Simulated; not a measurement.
Saddle point of CH$_{8}$FNSi, singlet (CH₇NSi ([CH3][SiH2][NH2]) + HF → SiNH₄F ([NH2][SiH2][F]) + CH₄; bonds formed: Si1–F7, C2–H6; bonds broken: Si1–C2, H6–F7), PBE0-D4/def2-TZVP structure:

Si1  (-0.142, 0.675, 0.283)
C2  (0.582, -1.282, 0.547)
H3  (-0.995, 1.019, 1.441)
H4  (1.216, 1.175, 0.674)
N5  (-0.262, 1.378, -1.252)
H6  (-0.645, -1.049, 0.090)
F7  (-1.649, -0.499, -0.282)
H8  (0.879, -1.132, 1.585)
H9  (1.445, -1.237, -0.116)
H10  (0.185, -2.307, 0.489)
H11  (0.433, 2.016, -1.594)
H12  (-1.046, 1.242, -1.865)
(Å)

Energies are electronic, without zero-point energy. Barriers and step energies count from the start structure reached by relaxing down the imaginary mode; all methods use the PBE0-D4 structures, on which another method's saddle can fall below an end. Basis: def2-TZVPP, with def2-QZVPP for the basis limit; cores frozen in the correlated methods. B3LYP uses VWN-RPA correlation. Extrapolation: Hartree–Fock as exp(−7.88 √X), correlation as X^−2.97.

```
      method  barrier (eV)  step energy (eV)
       SPW92         1.259            -0.889
      PBE-D4             ?            -1.046
     BLYP-D4         1.675            -1.204
   r2SCAN-D4         1.565            -1.211
      B97M-V             ?            -1.318
     PBE0-D4             ?            -1.098
    B3LYP-D4         1.775            -1.242
  r2SCAN0-D4         1.688            -1.217
    BHLYP-D4         1.933            -1.331
CAM-B3LYP-D4         1.758            -1.274
     wB97X-V         1.734            -1.233
     wB97M-V         1.676            -1.235
      B2PLYP         1.789            -1.288
    PBE-QIDH         1.759            -1.176
  RPA on PBE         1.788            -1.258
          HF         2.347            -1.589
         MP2         1.753            -1.225
        CCSD         1.907            -1.284
     CCSD(T)         1.815            -1.236
```

Task: Fill in the withheld barriers. (An estimate is asked for; the value comes from the calculation.)

Result: The calculation gives: PBE0-D4 1.676; PBE-D4 1.523; B97M-V 1.686 eV. Each is the energy of the saddle less that of the start structure, by the same method.

For comparison, the barrier by CCSD(T) at an estimated basis limit (MP2 extrapolated from triple and quadruple zeta, plus CCSD(T) − MP2 in triple zeta) is 1.798 eV.

T1 diagnostic: at most 0.012.

Labels in which every atom is bracketed show which atoms are joined, not bond orders.

For scale, one of the runs: CCSD(T)/def2-TZVPP, 247 basis functions (an equivalent command: `dft run in.yaml --threads 4`). Time: 100 s of wall clock on 4 CPU threads; the host was shared. Peak host memory: 5.2 GiB.
